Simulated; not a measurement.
`BCB(B)F` + `OC(O)O` → `BOC(O)O` + `BB(C)F`  (ligand exchange at a B–C bond)

Gas-phase electronic energies from the program, PBE0-D4/def2-TZVP geometries. CBS: MP2 limit from def2 TZ/QZ plus the TZ coupled-cluster correction, frozen cores. Functionals use def2-TZVPP. B3LYP here is the variant with VWN-RPA as its local correlation; programs differ in this. Each species was taken in one conformer, which may not be the lowest.

```
             level  ΔE (kJ/mol)  difference from CCSD(T)/CBS
         r2SCAN-D4       -122.6                         -0.1
          B3LYP-D4       -128.0                         -5.5
            B2PLYP       -128.5                         -6.0
              PBE0       -119.4                          3.1
             B3LYP       -129.1                         -6.6
     HF/def2-TZVPP       -130.5                         -8.0
    MP2/def2-TZVPP       -123.7                         -1.2
SCS-MP2/def2-QZVPP       -125.0                         -2.5
      HF/CBS(def2)       -131.0                         -8.5
     MP2/CBS(def2)       -121.8                          0.7
       CCSD(T)/CBS       -122.5                            0
```

Largest T1 diagnostic among the species: 0.013.

In def2-TZVPP, CCSD(T) changes the Hartree–Fock value by +6.2 kJ/mol (the triples alone add −0.2 kJ/mol) and MP2 changes it by +6.8 kJ/mol.

CCSD(T)/CBS has its own doubt, a few kJ/mol and more with outer-core shells, so smaller differences from it don't rank the levels.

Wall times of runs on species here (8 to 11 atoms): PBE0-D4/def2-TZVPP single point (4 runs), 1.2 to 4 s each on 2 to 4 threads; PBE0-D4/def2-TZVP vibrational analysis (3 runs), 61 s to 3.6 min each on 2 threads. They ran on various AMD EPYC, Arm Neoverse and Intel Xeon processors. The hosts were shared with other jobs. The program was a development build.
